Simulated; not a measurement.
Molecular dynamics of BClH₄O₂

Input:

```yaml
crystal:
  periodic: [false, false, false]
  atoms:
    - { symbol: B, position_ang: [-0.022637, 0.219548, 0.206877] }
    - { symbol: H, position_ang: [-0.238153, -0.323703, 1.462369] }
    - { symbol: Cl, position_ang: [1.510002, -0.559943, -0.396173] }
    - { symbol: O, position_ang: [-1.146219, 0.199429, -0.570516] }
    - { symbol: H, position_ang: [-1.172625, -0.559529, -1.158723] }
    - { symbol: O, position_ang: [0.226847, 1.61953, 0.803065] }
    - { symbol: H, position_ang: [1.171278, 1.823427, 0.757431] }
    - { symbol: H, position_ang: [0.010007, 0.69874, 1.58757] }
basis:
  gaussian: { orbitals: def2-SVP }
hamiltonian:
  xc: pbe0
md:
  timestep: 0.5
  n_steps: 200
  ensemble: nve
  temperature: 100.0
  initial_velocities: maxwell_boltzmann
  seed: 11015
```

Command:

```bash
$ dft run input.yaml --threads 1 --pin off --max-ram 2048MiB --backend cpu --events-out ev --progress --plain --runs-dir out
```

It starts at the highest image of a converged band. Of that band: Neighbouring images differ by up to 1.5 eV, so the band resolves the path poorly. A vibrational analysis at the climbing image gives one clearly imaginary mode, 1377i cm⁻¹: a first-order saddle point.

Output, in part (one step line in 7, the closing report, with atoms numbered from 0):

```
md step     0: t =     0.00 fs  T =   100.0 K  F+E_penalty+E_count = -17342.62028448 eV  E_kin = 0.077556 eV  conserved = -17342.54272848 eV  (25 SCF iters)
md step     7: t =     3.50 fs  T =    85.5 K  F+E_penalty+E_count = -17342.60883848 eV  E_kin = 0.066346 eV  conserved = -17342.54249262 eV  (31 SCF iters)
md step    14: t =     7.00 fs  T =   188.0 K  F+E_penalty+E_count = -17342.68792858 eV  E_kin = 0.145776 eV  conserved = -17342.54215225 eV  (30 SCF iters)
md step    21: t =    10.50 fs  T =   530.2 K  F+E_penalty+E_count = -17342.95304868 eV  E_kin = 0.411175 eV  conserved = -17342.54187348 eV  (30 SCF iters)
md step    28: t =    14.00 fs  T =  1291.1 K  F+E_penalty+E_count = -17343.54435450 eV  E_kin = 1.001363 eV  conserved = -17342.54299137 eV  (30 SCF iters)
md step    35: t =    17.50 fs  T =  1967.8 K  F+E_penalty+E_count = -17344.07051345 eV  E_kin = 1.526163 eV  conserved = -17342.54435072 eV  (25 SCF iters)
md step    42: t =    21.00 fs  T =  2231.3 K  F+E_penalty+E_count = -17344.27440089 eV  E_kin = 1.730536 eV  conserved = -17342.54386455 eV  (30 SCF iters)
md step    49: t =    24.50 fs  T =  2400.8 K  F+E_penalty+E_count = -17344.40578917 eV  E_kin = 1.861936 eV  conserved = -17342.54385280 eV  (30 SCF iters)
md step    56: t =    28.00 fs  T =  2402.6 K  F+E_penalty+E_count = -17344.40739504 eV  E_kin = 1.863386 eV  conserved = -17342.54400922 eV  (30 SCF iters)
md step    63: t =    31.50 fs  T =  2050.7 K  F+E_penalty+E_count = -17344.13325701 eV  E_kin = 1.590467 eV  conserved = -17342.54278982 eV  (30 SCF iters)
md step    70: t =    35.00 fs  T =  1810.5 K  F+E_penalty+E_count = -17343.94705636 eV  E_kin = 1.404174 eV  conserved = -17342.54288222 eV  (27 SCF iters)
md step    77: t =    38.50 fs  T =  1771.4 K  F+E_penalty+E_count = -17343.91632492 eV  E_kin = 1.373799 eV  conserved = -17342.54252581 eV  (30 SCF iters)
md step    84: t =    42.00 fs  T =  1856.1 K  F+E_penalty+E_count = -17343.98185583 eV  E_kin = 1.439537 eV  conserved = -17342.54231854 eV  (31 SCF iters)
md step    91: t =    45.50 fs  T =  2001.2 K  F+E_penalty+E_count = -17344.09416747 eV  E_kin = 1.552061 eV  conserved = -17342.54210657 eV  (30 SCF iters)
md step    98: t =    49.00 fs  T =  2247.5 K  F+E_penalty+E_count = -17344.28523917 eV  E_kin = 1.743036 eV  conserved = -17342.54220279 eV  (30 SCF iters)
md step   105: t =    52.50 fs  T =  2334.7 K  F+E_penalty+E_count = -17344.35308929 eV  E_kin = 1.810664 eV  conserved = -17342.54242503 eV  (30 SCF iters)
md step   112: t =    56.00 fs  T =  2285.9 K  F+E_penalty+E_count = -17344.31604085 eV  E_kin = 1.772849 eV  conserved = -17342.54319161 eV  (30 SCF iters)
md step   119: t =    59.50 fs  T =  2072.7 K  F+E_penalty+E_count = -17344.15055377 eV  E_kin = 1.607474 eV  conserved = -17342.54307996 eV  (32 SCF iters)
md step   126: t =    63.00 fs  T =  1904.5 K  F+E_penalty+E_count = -17344.02077219 eV  E_kin = 1.477058 eV  conserved = -17342.54371443 eV  (30 SCF iters)
md step   133: t =    66.50 fs  T =  1825.1 K  F+E_penalty+E_count = -17343.95882235 eV  E_kin = 1.415501 eV  conserved = -17342.54332096 eV  (30 SCF iters)
md step   140: t =    70.00 fs  T =  1942.7 K  F+E_penalty+E_count = -17344.05003608 eV  E_kin = 1.506661 eV  conserved = -17342.54337479 eV  (26 SCF iters)
md step   147: t =    73.50 fs  T =  2125.0 K  F+E_penalty+E_count = -17344.19184182 eV  E_kin = 1.648059 eV  conserved = -17342.54378294 eV  (30 SCF iters)
md step   154: t =    77.00 fs  T =  2240.4 K  F+E_penalty+E_count = -17344.28074362 eV  E_kin = 1.737583 eV  conserved = -17342.54316064 eV  (30 SCF iters)
md step   161: t =    80.50 fs  T =  2300.9 K  F+E_penalty+E_count = -17344.32822772 eV  E_kin = 1.784486 eV  conserved = -17342.54374193 eV  (30 SCF iters)
md step   168: t =    84.00 fs  T =  2036.4 K  F+E_penalty+E_count = -17344.12173444 eV  E_kin = 1.579373 eV  conserved = -17342.54236188 eV  (30 SCF iters)
md step   175: t =    87.50 fs  T =  1979.0 K  F+E_penalty+E_count = -17344.07694540 eV  E_kin = 1.534834 eV  conserved = -17342.54211092 eV  (30 SCF iters)
md step   182: t =    91.00 fs  T =  2046.8 K  F+E_penalty+E_count = -17344.12974736 eV  E_kin = 1.587432 eV  conserved = -17342.54231494 eV  (30 SCF iters)
md step   189: t =    94.50 fs  T =  2006.9 K  F+E_penalty+E_count = -17344.09880569 eV  E_kin = 1.556486 eV  conserved = -17342.54231953 eV  (30 SCF iters)
md step   196: t =    98.00 fs  T =  1836.1 K  F+E_penalty+E_count = -17343.96616109 eV  E_kin = 1.423998 eV  conserved = -17342.54216274 eV  (30 SCF iters)
md step   200: t =   100.00 fs  T =  1896.3 K  F+E_penalty+E_count = -17344.01346914 eV  E_kin = 1.470685 eV  conserved = -17342.54278378 eV  (25 SCF iters)
Total energy: -17344.01350044 eV, -637.3807399467 hartree
Atom 0 at     0.121838     0.702705    -0.327862 Å, force     3.903205    -0.024756     2.250627 eV/Å
Atom 1 at    -2.620411    -6.230417     7.127243 Å, force    -0.146150    -0.708344     0.085369 eV/Å
Atom 2 at     1.501940    -0.503482    -0.350438 Å, force    -0.314738     0.006795    -0.432616 eV/Å
Atom 3 at    -1.098938     0.307149    -0.457146 Å, force    -2.832480    -0.343230    -0.663573 eV/Å
Atom 4 at    -1.271455    -0.633614    -0.491631 Å, force     0.193236    -0.116842    -0.280950 eV/Å
Atom 5 at     0.432188     1.893682     0.198428 Å, force    -0.611970     1.507596     0.036689 eV/Å
Atom 6 at     1.164380     2.266310     0.717829 Å, force    -0.337256    -1.029580    -0.910184 eV/Å
Atom 7 at    -2.777495    -6.991559     7.218841 Å, force     0.146154     0.708361    -0.085361 eV/Å
Dipole moment:    -0.028795    -0.020306     0.123313 e Å
```

All steps were run. The conserved energy stayed within 0.21 meV per atom of its start (net change -0.007 meV per atom), so the integration is sound. The kinetic energy rose, since the run started high on the potential surface and went downhill. It ends in pieces (BClH2O2 + H2), so much of that is their flight and rotation, not heat. A run of 0.1 ps of so small a system gives no equilibrium averages. The orbitals stay closed-shell, which can raise the energy where a bond breaks towards radicals; this wasn't checked here.

Between its relaxed ends the band would form H2–H8 and break B1–H2, O6–H8. These pairs go: H2–H8 1.06 → 0.78 Å, B1–H2 1.38 → 10.54 Å, O6–H8 1.23 → 11.77 Å. In the last frame they stand as after the step (other bonds may differ from the relaxed reactants and products). It ends as BClH2O2 + H2. Pairs count as bonded within 1.25 times the sum of covalent radii (0.12 Å more for H–H).

Last frame:

```xyz
8
Properties=species:S:1:pos:R:3
B 0.122 0.703 -0.328
H -2.620 -6.230 7.127
Cl 1.502 -0.503 -0.350
O -1.099 0.307 -0.457
H -1.272 -0.634 -0.492
O 0.432 1.894 0.198
H 1.164 2.266 0.718
H -2.777 -6.992 7.219
```

Run time: 8.2 min on 1 thread of Arm Neoverse V1, with other jobs on the host, peak memory 0.17 GiB.
